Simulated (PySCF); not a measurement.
## Does the structure fit the spectrum?

A compound C5H9OPSi gives the data below (simulated from a calculation) and was assigned the structure `Cc1ccoc1[SiH2]P`.

13C{1H} NMR (computed): δ 154.9 (C), 151.6 (CH), 132.3 (CH), 128.0 (C), 11.8 (CH3).

1H NMR (500 MHz, computed): δ 7.65 (m, 1H), 7.06 (m, 1H), 5.02 (m, 2H), 2.26 (s, 3H), 1.17 (m, 2H).

How the numbers were obtained: GIAO PBE0/pcSseg-1 shieldings, coordinates at the GFN2-xTB level, in PySCF (non-relativistic Hamiltonian, isolated molecule, equivalent nuclei averaged, one computed conformer).

References, each an isolated molecule treated in the same way: 1H (σ = 31.72 ppm) and 13C (σ = 186.93 ppm) against TMS.

(1) Compare with the shifts computed for the proposed structure, pairing carbons in order of shift.

(2) Which isomer fits?

Answers

(1) Numbering as in the mapped SMILES `[CH3:1][c:2]1[cH:3][cH:4][o:5][c:6]1[SiH2:7][PH2:8]`. Hydrogens are named by the atom that carries them.

```json
{"atom": "C4", "computed for proposal": "153.6", "given list": "154.9", "difference": "-1.3"}
{"atom": "C6", "computed for proposal": "147.9", "given list": "151.6", "difference": "-3.7"}
{"atom": "C2", "computed for proposal": "143.1", "given list": "132.3", "difference": "+10.8"}
{"atom": "C3", "computed for proposal": "120.0", "given list": "128.0", "difference": "-8.0"}
{"atom": "C1", "computed for proposal": "13.8", "given list": "11.8", "difference": "+2.0"}
```

The rms difference is 6.3 ppm and the largest +10.8 ppm at C2 (substituted aromatic carbon). The carbon types in order of shift don't match either: CH, C, C, CH, CH3 for the proposal against C, CH, CH, C, CH3 in the data. The proposal doesn't fit.

(2) `[SiH2](c1occ(C)c1)P`.

δC 154.9: substituted aromatic carbon next to the ring oxygen. δC 151.6: aromatic CH next to the ring oxygen. δC 132.3: aromatic CH; the aromatic region. δC 128.0: substituted aromatic carbon.

Other isomers checked: CP([SiH3])c1ccco1 (rms 8.5 ppm).

The shifts were computed for this structure.

Splittings by 31P in the carbon and heteronuclear signals aren't shown, as no couplings were computed. Shifts are as computed. Against solution values, carbons near 30 ppm lie about +3 ppm off and those near 130 ppm about +5 ppm. Of 1309 compounds with measured shifts, 239 miss one by over three times the rms of a fit or turn the order of signals round; such compounds aren't used in these exercises. Multiplicities follow the n + 1 count of equivalent neighbours, as no J values were calculated; m marks all less simple cases, F and P coupling included.

Timing: 3 timed runs behind this (PBE0/pcSseg-1 NMR shielding; inputs of 17 atoms) took 26 to 62 s of wall time each, on one thread of various Arm Neoverse processors. The hosts were shared with other jobs.
